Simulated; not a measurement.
Born–Oppenheimer molecular dynamics of ClH$_{5}$Sn (7 atoms, charge 0, multiplicity 1). It starts at the highest image of a converged band. Of that band: A vibrational analysis at the climbing image gives 2 clearly imaginary modes (958i, 132i cm⁻¹): a point of higher order. A lower path may pass nearby, or the ends, which weren't checked, may share the extra mode.

Theory: RKS PBE-D4/def2-mTZVP.

```yaml
ensemble: NVE (velocity Verlet)
time_step: 0.5 fs
steps_asked: 200
starting_velocities_drawn_for: 100 K
seed: 11455
```

First frame:

```xyz
7
Properties=species:S:1:pos:R:3
Sn -0.242 0.000 -0.208
Cl 0.003 0.000 2.708
H 1.462 0.000 0.003
H -0.786 1.458 -0.944
H -0.786 -1.458 -0.944
H -1.867 0.000 0.947
H -1.341 0.000 1.756
```

Q: What does the run give?

A: All steps were run.

```json
{
 "steps done": "200",
 "time covered": "100 fs",
 "mean temperature over the second half": "2092 K",
 "spread of the potential energy over the second half": "37.1 meV per atom",
 "mean potential energy of the second half above the start": "-183.9 meV per atom"
}
```

The conserved energy stayed within 0.038 meV per atom of its start (net change -0.0066 meV per atom), so the integration is sound. The kinetic energy rose, since the run started high on the potential surface and went downhill. It ends in pieces (ClH3Sn + H2), so much of that is their flight and rotation, not heat. A run of 0.1 ps of so small a system gives no equilibrium averages. The orbitals stay closed-shell, which can raise the energy where a bond breaks towards radicals; this wasn't checked here.

Q: What happens to the structure?

A: Between its relaxed ends the band would form Sn1–H6, Cl2–H7 and break Sn1–Cl2, H6–H7. These pairs go: Sn1–H6 1.99 → 7.29 Å, Cl2–H7 1.65 → 6.88 Å, Sn1–Cl2 2.93 → 2.16 Å, H6–H7 0.96 → 0.75 Å. In the last frame they stand as before the step (other bonds may differ from the relaxed reactants and products). It ends as ClH3Sn + H2. Pairs count as bonded within 1.25 times the sum of covalent radii (0.12 Å more for H–H). Another seed would give other details.

Q: How do temperature and energy run in time?

A: 
```
time (fs)  T (K)  potential energy less start (eV)  conserved less start (meV/atom)
        0    100                             0.000                             0.00
        5     55                             0.029                             0.02
       10     50                             0.032                             0.01
       15     31                             0.045                             0.02
       20     50                             0.032                             0.02
       25    101                            -0.001                             0.01
       30    192                            -0.059                             0.03
       35    514                            -0.267                             0.01
       40    949                            -0.549                             0.01
       45   1395                            -0.837                            -0.01
       50   1700                            -1.034                             0.01
       55   1975                            -1.212                             0.01
       60   2217                            -1.368                             0.00
       65   2417                            -1.497                             0.02
       70   2632                            -1.637                            -0.01
       75   2623                            -1.631                             0.00
       80   2373                            -1.469                            -0.03
       85   1807                            -1.103                             0.01
       90   1423                            -0.855                             0.03
       95   1593                            -0.965                             0.01
      100   2084                            -1.282                            -0.01
```

The run took 5.2 min on 1 thread of AMD EPYC 7R43 64-Core Processor (Zen 3) (shared host), peak memory 0.14 GiB.
